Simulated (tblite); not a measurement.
Torsional barriers computed with GFN2-xTB (tblite), climbing-image nudged elastic band, gas phase; electronic energies of the top image counted from the start geometry. The bands met a force threshold of 0.05 eV/Å; their tops weren't refined or checked by frequencies and can lie a kcal/mol or more above the method's true saddle points. Atom numbers follow the mapped SMILES.

Problem. Rank the forward barriers of these bands, lowest first.
A. `[F:1][CH2:2][CH2:3][CH2:4][Se:5][SiH3:6]`: F1–C2–C3–C4 from -65° to 64°
B. `[Cl:1][CH2:2][SiH:3]1[CH2:4][CH:5]=[CH:6][CH2:7]1`: Cl1–C2–Si3–C7 from 173° to -67°
C. `[CH3:1][CH2:2][CH:3]([CH:4]=[O:5])[CH2:6][CH3:7]`: C1–C2–C3–C4 from 65° to 172°
D. `[CH2:1]=[CH:2][C:3](=[S:4])[CH2:5][C:6]#[N:7]`: C2–C3–C5–C6 from -62° to 62°

Solution. B (1.1 kcal/mol), C (2.2 kcal/mol), D (3.1 kcal/mol), A (3.7 kcal/mol).

```tsv
SMILES	ends of the turned bond	barrier (kcal/mol)	end above start (kcal/mol)	dihedral at top (°)	bond at start (Å)	bond at top (Å)	Eyring rate at 298 K (s⁻¹)
ClC[SiH]1CC=CC1	sp3 C–Cl carbon / SiH silicon	1.1	0.0	-127	1.914	1.923	1 × 10^12
CCC(C=O)CC	chain CH2 carbon / sp3 carbon next to a carbonyl	2.2	0.8	117	1.535	1.545	2 × 10^11
C=CC(=S)CC#N	thiocarbonyl carbon / sp3 carbon next to a nitrile	3.1	0.0	0	1.508	1.511	3 × 10^10
FCCC[Se][SiH3]	sp3 C–F carbon / chain CH2 carbon	3.7	0.6	0	1.523	1.540	1 × 10^10
```

Rates take the electronic barrier for the free energy of activation. GFN2-xTB barriers can miss by several kcal/mol, and conformer orders can be wrong, so the ranking may change at better levels.

Cost: 4 timed runs behind this (inputs of 12 to 19 atoms) took 2.2 to 8.3 s of wall time each, on one thread of various AMD EPYC, Arm Neoverse and Intel Xeon processors (where recorded). Some hosts were shared with other jobs.
